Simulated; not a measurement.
Calculated with an electronic-structure code (gas phase, PBE0-D4/def2-TZVP geometries, no zero-point term in ΔE). CCSD(T)/CBS is the MP2 limit (def2-TZVPP, def2-QZVPP) plus CCSD(T) − MP2 in def2-TZVPP, frozen cores. This one scheme is used for every species. Functionals use def2-TZVPP. Each species was taken in one conformer, which may not be the lowest.

Reaction (formal hydrolysis of a B–B bond): `BB[SiH2]C` + H₂O → `C[SiH2]BO` + BH₃

CCSD(T)/CBS gives -28.6 kcal/mol.

(1) Another level gave -24.6 kcal/mol. Which?
A. LC-ωPBE/def2-TZVPP
B. CCSD/def2-TZVPP
C. PBE-D4/def2-TZVPP
D. PBE0/def2-TZVPP

(2) What do rigid-rotor, harmonic-oscillator terms from PBE0-D4/def2-TZVP frequencies (298.15 K, 1 bar) make of the CCSD(T)/CBS value? (Best estimate.)

Largest T1 diagnostic among the species: 0.013.

## Answers

(1) C. PBE-D4 -24.6, LC-ωPBE -28.6, CCSD/def2-TZVPP -30.4, PBE0 -26.4 kcal/mol.

(2) The program gave: ΔZPE = +0.6 kcal/mol, ΔH = -28.6 kcal/mol, ΔS = -19 J/(mol·K), ΔG = -27.2 kcal/mol. Modes under 50 cm⁻¹ make the entropy rough.

In def2-TZVPP, CCSD(T) changes the Hartree–Fock value by +4.0 kcal/mol (the triples alone add +0.2 kcal/mol) and MP2 changes it by +2.9 kcal/mol. From BLYP to BHLYP (50 % exact exchange), in def2-TZVPP and without D4, ΔE moves by −2.8 kcal/mol.

CCSD(T)/CBS has its own doubt, a few kJ/mol and more with outer-core shells, so smaller differences from it don't rank the levels.

Wall times of runs on species here (3 to 12 atoms): PBE-D4/def2-TZVPP single point (4 runs), 0.25 to 4 s each; CCSD(T)/def2-QZVPP single point (2 runs), 1.4 to 4.6 s each; MP2/def2-QZVPP single point (2 runs), 28 to 37 s each; CCSD(T)/def2-TZVPP single point (4 runs), 0.3 s to 10 min each. They ran on 2 threads of Arm Neoverse V1 (where recorded). Some hosts were shared, and the program was a development build.
